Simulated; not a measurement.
Molecule: C4 (charge 0, triplet). 
Coordinates optimised at B3LYP-D3(BJ)/def2-TZVP:
```xyz
4

C      0.0000     0.0000    -1.9483
C      0.0000     0.0000    -0.6434
C      0.0000     0.0000     0.6434
C      0.0000     0.0000     1.9483
```
Charge 0, spin multiplicity 3.

Wanted: enthalpy of formation at 298 K (from the atomisation energy, B3LYP-D3(BJ)/def2-TZVP harmonic zero-point and thermal terms, and the atoms' measured enthalpies of formation; no spin-orbit or core terms), in kcal/mol. Frozen core in correlated methods unless marked; unrestricted references for open shells; no spin-orbit coupling. Non-relativistic. CBS(X,Y): correlation extrapolated as X^-3; Hartree-Fock from the larger set. [CCSD(T)-MP2]/basis is that difference in the basis named.

```json
[
 {"level": "PBE-D3(BJ)/def2-TZVPD", "program": "unnamed code + dftd3", "enthalpy of formation at 298 K (kcal/mol)": "208.0", "minus last row": "-50.0"},
 {"level": "revPBE-D4/def2-TZVPD", "program": "unnamed code + dftd4", "enthalpy of formation at 298 K (kcal/mol)": "224.9", "minus last row": "-33.1"},
 {"level": "RI-MP2/aug-cc-pVTZ", "program": "unnamed code", "enthalpy of formation at 298 K (kcal/mol)": "257.8", "minus last row": "-0.2"},
 {"level": "SCS-MP2/6-31G*", "program": "unnamed code", "enthalpy of formation at 298 K (kcal/mol)": "294.6", "minus last row": "36.6"},
 {"level": "CCSD(T)/cc-pVTZ", "program": "unnamed code", "enthalpy of formation at 298 K (kcal/mol)": "272.0", "minus last row": "14.0"},
 {"level": "RI-MP2/CBS(cc-pVTZ,cc-pVQZ)+[CCSD(T)-MP2]/cc-pVTZ", "program": "unnamed code", "enthalpy of formation at 298 K (kcal/mol)": "258.1", "minus last row": "0.1"},
 {"level": "RI-MP2/CBS(aug-cc-pVTZ,aug-cc-pVQZ)+[CCSD(T)-MP2]/aug-cc-pVTZ", "program": "unnamed code", "enthalpy of formation at 298 K (kcal/mol)": "258.0", "minus last row": "0.0"}
]
```

The UHF reference is spin-contaminated (<S^2> 0.23 over the pure value in the largest basis).
